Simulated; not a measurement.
The numbers below are computed, except where a source is named.
Problem. Numerical settings for the plutonium ion Pu+, [Rn] 5f6 7s1. Code: a radial shooting solver on a logarithmic mesh with Libxc functionals. Model: scalar-relativistic Kohn-Sham, PBE, spin-polarised, spherical densities, finite nucleus; open shells are filled with parallel spins first (spin-orbit coupling, left out, can overturn this in heavy ions); Fermi nuclear charge, rms radius 5.8948 fm. The defaults (mesh step 0.008 in ln r, mesh end at 40 bohr or more with all orbitals vanishing there, Anderson mixing 0.5 over 9 steps, residual threshold near 1e-9 with the energy settled to 1e-9 hartree or 1e-11 of itself, here a cap of 55 iterations) give E = -29549.113 hartree and 5f at -9.166 eV in 15 iterations. Times are rough (one thread of a shared host). One setting is changed at a time: mesh step in ln r 0.08; mesh step in ln r 0.12; mesh step in ln r 0.012; residual threshold 1e-16; residual threshold 1e-05; mixing 0.01; linear mixing, mixing 0.2; linear mixing, mixing 0.5; mixing history 2; iteration cap 5. Which runs fail to converge, and which converge to a wrong energy?

Solution. Not converged within the cap: mesh step in ln r 0.08; mesh step in ln r 0.12; residual threshold 1e-16; linear mixing, mixing 0.2; iteration cap 5. No run marked as converged misses the energy by more than 1 mhartree.

Cost: 13 timed runs behind this (5 unconverged or failed) lasted 0.01 to 6 s of wall time each (median 0.45 s), on one thread of Arm Neoverse N1. The machines were shared with other jobs, which can slow a run.
